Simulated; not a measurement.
Results of a calculation; reference values are marked as such.
All-electron atom: Lu IV in [Xe] 4f14. Code: a radial shooting solver on a logarithmic mesh with Libxc functionals. Model: scalar-relativistic Kohn-Sham, exchange-only LDA, spin-polarised, spherical densities, point nucleus.

Unscreened Slater integrals over Kohn-Sham orbitals (hartree). They are taken over the spin-up orbitals. Empty in this configuration: 5d.

| integral | value |
|---|---|
| F0(4f,4f) | 1.3043 |
| F2(4f,4f) | 0.61059 |
| F4(4f,4f) | 0.38129 |
| F6(4f,4f) | 0.27381 |
| F0(4f,5p) | 0.79249 |
| F2(4f,5p) | 0.26259 |
| G2(4f,5p) | 0.13423 |
| G4(4f,5p) | 0.10346 |
| F0(4f,5s) | 0.90073 |
| G3(4f,5s) | 0.16168 |
| F0(4f,4d) | 1.4492 |
| F2(4f,4d) | 0.68874 |
| F4(4f,4d) | 0.43826 |
| G1(4f,4d) | 0.80458 |
| G3(4f,4d) | 0.50606 |
| G5(4f,4d) | 0.35797 |
| F0(4f,5d) | 0.56537 |
| F2(4f,5d) | 0.13221 |
| F4(4f,5d) | 0.063389 |
| G1(4f,5d) | 0.063213 |
| G3(4f,5d) | 0.049948 |
| G5(4f,5d) | 0.037680 |
| F0(5p,5p) | 0.65577 |
| F2(5p,5p) | 0.35273 |
| F0(5p,5s) | 0.70522 |
| G1(5p,5s) | 0.46805 |
| F0(5p,4d) | 0.82561 |
| F2(5p,4d) | 0.22168 |
| G1(5p,4d) | 0.059947 |
| G3(5p,4d) | 0.058425 |
| F0(5p,5d) | 0.51425 |
| F2(5p,5d) | 0.24394 |
| G1(5p,5d) | 0.28348 |
| G3(5p,5d) | 0.17401 |
| F0(5s,5s) | 0.77128 |
| F0(5s,4d) | 0.94876 |
| G2(5s,4d) | 0.096552 |
| F0(5s,5d) | 0.53440 |
| G2(5s,5d) | 0.17282 |
| F0(4d,4d) | 1.6437 |
| F2(4d,4d) | 0.83327 |
| F4(4d,4d) | 0.55713 |
| F0(4d,5d) | 0.57780 |
| F2(4d,5d) | 0.099333 |
| F4(4d,5d) | 0.039064 |
| G0(4d,5d) | 0.020195 |
| G2(4d,5d) | 0.023848 |
| G4(4d,5d) | 0.019552 |
| F0(5d,5d) | 0.44062 |
| F2(5d,5d) | 0.22964 |
| F4(5d,5d) | 0.15105 |

The run behind this took 0.29 s of wall time on one thread of Arm Neoverse V2. The host was shared, so the time is rough.
